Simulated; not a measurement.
A set of 12 reactions (group exchange), with CCSD(T)/CBS values in kJ/mol:

```csv
reaction,ΔE
`C=C([SeH])CO` + `C1[SiH2]S1` → `[SeH][SiH]1CS1` + `C=CCO`,-107.0
`[OH][Al]([SiH3])[SnH3]` + `C[SiH2]F` → `C[SiH](F)[SnH3]` + `[OH][AlH][SiH3]`,33.5
`C=CSBO` + `CS[SiH3]` → `OBCS[SiH3]` + `C=CS`,62.9
`C#[C][Al]([F])[Cl]` + `O[CH](Cl)[GeH3]` → `[F][Al]([Cl])[GeH3]` + `C#CC(O)Cl`,32.8
`N[SiH2]O[SiH2]N` + CH₄ → `C[SiH2]O[SiH2]N` + NH₃,63.5
`O[Si](O)(O)Cl` + `F[SiH2]Cl` → `O[Si](O)(Cl)[SiH](F)Cl` + H₂O,129.1
`C[SiH2][NH][ZnH]` + `[SiH3]Cl` → `Cl[SiH2][ZnH]` + `C[SiH2]N`,26.3
`N=[CH][AlH][NH2]` + `[SiH3][SiH2]Cl` → `[NH2][AlH][SiH]([SiH3])Cl` + `C=N`,-20.1
`[F][GeH2][SiH3]` + `[SiH3][GeH2][SiH3]` → `[SiH3][GeH2][SiH2][GeH2][SiH3]` + H–F,9.4
`C[NH][Zr]([Cl])([Cl])[O]C` + `C#C` → `C#[C][Zr]([Cl])([Cl])[O]C` + CH₃NH₂,45.6
`CB[TeH]` + `NCCS` → `NC[TeH]` + `CBCS`,65.3
`BB(N)[SiH3]` + CH₄ → `CB(N)[SiH3]` + BH₃,-7.2
```

Program: an electronic-structure code. Geometries: PBE0-D4/def2-TZVP. ΔE: electronic, gas phase. CBS: MP2 limit from def2 TZ/QZ plus the TZ coupled-cluster correction, frozen cores. This one scheme is used for every species. Functionals use def2-TZVPP. B3LYP here is the variant with VWN-RPA as its local correlation; programs differ in this. def2 core potentials past Kr. For Ge, Se, Sn, Te, Zr outer-core shells are correlated without core-valence functions, which leaves a few kJ/mol of doubt a bond. Scalar relativity is left out up to krypton. Each species was taken in one conformer, which may not be the lowest. Close contacts that the SMILES don't draw, and that count in the energies: S···B 2.15 Å in `CBCS`.

(1) Give the mean, mean absolute and largest difference (level minus CCSD(T)/CBS, kJ/mol) for: PBE-D4, r2SCAN-D4, B3LYP-D4, ωB97M-V, B2PLYP, PBE, r2SCAN, PBE0, B3LYP, SCS-MP2/def2-TZVPP, MP2/def2-QZVPP, SCS-MP2/def2-QZVPP, HF/CBS(def2), CCSD/CBS(def2). (Best estimate.)

The largest T1 diagnostic in the set is 0.016, for `C#[C][Zr]([Cl])([Cl])[O]C` (customary mark 0.02).

CCSD(T)/CBS is a level of theory with its own doubt, and the functionals carry their triple-zeta basis error, so these figures describe this set and don't rank the functionals.

Answers

(1) The calculation gave: 
```
             level  mean  mean absolute  largest
            PBE-D4  -6.7           10.5    -25.2
         r2SCAN-D4  -0.1            4.7     11.4
          B3LYP-D4  -0.5            4.7     13.2
           ωB97M-V   0.4            4.3     14.1
            B2PLYP   3.0            4.8     24.6
               PBE  -5.1           10.5    -25.7
            r2SCAN   0.5            5.3     15.7
              PBE0  -3.9            7.4    -20.9
             B3LYP   2.2            7.3     34.7
SCS-MP2/def2-TZVPP   4.1            6.0     16.3
    MP2/def2-QZVPP   1.9            3.6     10.6
SCS-MP2/def2-QZVPP   3.7            5.2     15.4
      HF/CBS(def2)   8.7           14.8     57.8
    CCSD/CBS(def2)   0.9            2.0      5.8
```

Wall times of runs on species here (2 to 17 atoms): PBE-D4/def2-TZVPP single point (47 runs), 0.2 to 10 s each on 2 to 4 threads, plus one NVIDIA H100 GPU for 3 of the runs; B3LYP-D4/def2-TZVPP single point (47 runs), 0.25 to 24 s each on 2 to 4 threads, plus one NVIDIA H100 GPU for 3 of the runs; B97M-V/def2-TZVPP single point (40 runs), 0.45 to 33 s each on 2 to 4 threads, plus one NVIDIA H100 GPU for 2 of the runs; CCSD(T)/def2-QZVPP single point (10 runs), 0.75 s to 5.6 min each on 2 to 4 threads, plus one NVIDIA H100 GPU for one of the runs; PBE0-D4/def2-TZVP relaxation (47 runs), 0.76 s to 3.1 min each on 2 to 4 threads, plus one NVIDIA H100 GPU for 6 of the runs; PBE0-D4/def2-TZVP vibrational analysis (38 runs), 0.8 s to 5.4 min each on 2 to 4 threads, plus one NVIDIA H100 GPU for 3 of the runs. They ran on various AMD EPYC, Arm Neoverse and Intel Xeon processors (where recorded). Some hosts and some GPUs were shared, and the program was a development build.
